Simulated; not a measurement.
`[F][GeH2][InH2]` + `CCO` → `CC[O][InH2]` + `[F][GeH3]` at 298.15 K and 1 bar (cleavage of the In–Ge bond).

Program: an electronic-structure code. Geometries: PBE0-D4/def2-TZVP. ΔE: electronic, gas phase. CCSD(T)/CBS is the MP2 limit (def2-TZVPP, def2-QZVPP) plus CCSD(T) − MP2 in def2-TZVPP, frozen cores. def2 core potentials past Kr. For Ge, In outer-core shells are correlated without core-valence functions, which leaves a few kJ/mol of doubt a bond. Scalar relativity is left out up to krypton. One conformer a species, not always the lowest.

```
          species  CCSD(T)/CBS energy (Eh)  H − E (kJ/mol)  S (J/(mol·K))
`[F][GeH2][InH2]`              -2368.13046            97.0          350.3
            `CCO`               -154.88256           224.2          269.4
    `CC[O][InH2]`               -345.28422           234.3          351.8
      `[F][GeH3]`              -2177.72589            78.1          252.0
```

H − E and S are ideal-gas, rigid-rotor, harmonic terms from PBE0-D4/def2-TZVP, for one conformer and one mirror image of each species. 1 Eh = 2625.50 kJ/mol, R = 8.31446 J/(mol·K).

Q: By hand: ΔE, ΔH, ΔS and ΔG.

A: ΔE = (-345.28422) + (-2177.72589) − (-2368.13046) − (-154.88256) = 0.00291 Eh = 7.6 kJ/mol. Δ(H − E) = 234.3 + 78.1 − 97.0 − 224.2 = -8.8, so ΔH = -1.2 kJ/mol. ΔS = 351.8 + 252.0 − 350.3 − 269.4 = -15.9 J/(mol·K). ΔG = -1.2 − 298.15 × (-15.9)/1000 = 3.5 kJ/mol.

Q: By hand: the equilibrium constant, and the temperature at which ΔG would vanish if ΔH and ΔS stayed fixed.

A: log₁₀ K = −ΔG/(RT ln 10) = -0.6. ΔG = 0 at ΔH/ΔS = 75 K, though so small a ΔH makes that figure unsure.

TΔS isn't small against ΔH here. The sign of ΔG lies within the doubt. A doubt of 5 kJ/mol in ΔE shifts log₁₀ K by 0.9 here. Other conformers and mirror images would add mixing entropy, several J/(mol·K) or more a flexible species. Modes under 60 cm⁻¹, often nearly free rotors, make the harmonic entropy too high. These are equilibria of isolated gas molecules and say nothing of rates. Largest T1 diagnostic: 0.016 (customary marks: 0.02 for closed shells, 0.045 for open ones).

Wall times of runs on species here (5 to 11 atoms): PBE0-D4/def2-TZVPP single point (4 runs), 1.6 to 6 s each on 2 threads; MP2/def2-QZVPP single point (4 runs), 8.5 to 30 s each on 2 threads, plus one NVIDIA H100 GPU for one of the runs; PBE0-D4/def2-TZVP relaxation (4 runs), 8.5 to 90 s each on 2 threads; CCSD(T)/def2-TZVPP single point (4 runs), 15 s to 2.7 min each on 2 threads, plus one NVIDIA H100 GPU for one of the runs; PBE0-D4/def2-TZVP vibrational analysis (4 runs), 36 s to 5.3 min each on 2 threads. The processor was Arm Neoverse V1 (where recorded). Some hosts and some GPUs were shared, so the times are rough. The program was a development build.
